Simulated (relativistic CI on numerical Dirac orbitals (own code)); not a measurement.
**Radial parameters of Lv²⁵⁺**

Calculated at this level of theory: Dirac-Coulomb-Breit CI, KLI orbitals optimised for each configuration, model QED (radiative potential, 1s self-energy scaled to tabulated hydrogen-like ionisation energies up to Z = 110 and extrapolated), unscaled Slater integrals (own radial code, finite nucleus).

Slater integrals F^k, G^k are unscaled and averaged over j, outside the closed core [Xe] 4f14 5d10 6p6; ζ comes from projecting the Hamiltonian with its Breit term on Σ l·s of the shell.

- 5f5.6s2: F^2(5f,5f) = 177740, F^4(5f,5f) = 120870, F^6(5f,5f) = 90999, ζ(5f) = 23850 cm⁻¹; <r>(5f) = 0.5741, <r^2>(5f) = 0.3752 (bohr units).
- 5f7: F^2(5f,5f) = 176580, F^4(5f,5f) = 120030, F^6(5f,5f) = 90335, ζ(5f) = 23389 cm⁻¹; <r>(5f) = 0.5781, <r^2>(5f) = 0.3805 (bohr units).
- 5f6.6s: F^2(5f,5f) = 177160, F^4(5f,5f) = 120450, F^6(5f,5f) = 90667, ζ(5f) = 23619, G^3(5f,6s) = 66261 cm⁻¹; <r>(5f) = 0.5761, <r^2>(5f) = 0.3779, <r>(6s) = 0.7611, <r^2>(6s) = 0.6426 (bohr units).

Averages of the first 7 configurations, taken without configuration mixing, which lowers the lowest level and can move excited configurations by several eV; other configurations of the list can lie among them:

| Configuration | Parity | States | Average energy above the lowest level (eV) |
| --- | --- | --- | --- |
| 5f5.6s2 | odd | 2002 | 34.8 |
| 5f7 | odd | 3432 | 93.7 |
| 5f6.6s | even | 6006 | 62.8 |
| 5f6.7s | even | 6006 | 377.5 |
| 5f4.6s2.7s | even | 2002 | 325.4 |
| 5f5.6s.7s | odd | 8008 | 349.9 |
| 5f3.6s2.7s2 | odd | 364 | 626.7 |

The run behind this needed 1.2 s on one thread (processor not recorded).
